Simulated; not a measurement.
Results of a calculation; reference values are marked as such.
Bh3+, 104 electrons, occupied as [Rn] 5f14 6d4. Code: a radial shooting solver on a logarithmic mesh with Libxc functionals. Model: scalar-relativistic Kohn-Sham, r2SCAN, spin-polarised, spherical densities, finite nucleus; open shells are filled with parallel spins first (spin-orbit coupling, left out, can overturn this in heavy ions); meta-GGA in the generalised Kohn-Sham scheme; Fermi nuclear charge, rms radius 5.97 fm (estimated from 0.836 A^(1/3) + 0.57 fm).

Radial electron density D(r) = 4 pi r^2 rho(r):

```
   r/bohr * D(r) (the largest magnitude, 220, reaches the edge; | marks zero)
0.0004697 |    *
0.0005468 |      *
0.0006365 |       *
0.0007351 |        *
0.0008558 |          *
0.0009963 |            *
  0.00116 |              *
  0.00135 |                *
 0.001572 |                   *
 0.001815 |                      *
 0.002113 |                         *
  0.00246 |                            *
 0.002864 |                               *
 0.003334 |                                  *
 0.003882 |                                     *
 0.004483 |                                      *
 0.005219 |                                        *
 0.006075 |                                        *
 0.007073 |                                        *
 0.008234 |                                      *
 0.009585 |                                     *
  0.01107 |                                   *
  0.01289 |                                  *
    0.015 |                                  *
  0.01747 |                                     *
  0.02033 |                                         *
  0.02348 |                                              *
  0.02734 |                                                   *
  0.03182 |                                                      *
  0.03705 |                                                     *
  0.04313 |                                                  *
  0.05021 |                                             *
  0.05799 |                                           *
  0.06751 |                                            *
  0.07859 |                                                 *
  0.09149 |                                                     *
   0.1065 |                                                    *
    0.124 |                                              *
   0.1432 |                                      *
   0.1667 |                                   *
   0.1941 |                                      *
   0.2259 |                                         *
    0.263 |                                      *
   0.3038 |                             *
   0.3536 |                    *
   0.4117 |               *
   0.4793 |               *
   0.5579 |               *
   0.6495 |              *
   0.7501 |           *
   0.8733 |        *
    1.017 |     *
    1.184 |    *
    1.378 |  *
    1.604 | *
    1.852 |*
    2.157 |*
    2.511 *
    2.923 *
    3.402 *
    3.961 *
    4.574 *
    5.325 *
      6.2 *
```

D(r) has 5 maxima, at r = 0.00603, 0.0334, 0.0968, 0.230, 0.532 bohr, and minima at 0.0133, 0.0594, 0.165, 0.442 bohr, inside which lie 1.79, 10.58, 30.21, 62.70 electrons.

The run behind this took 0.4 s of wall time on one thread (processor not recorded).
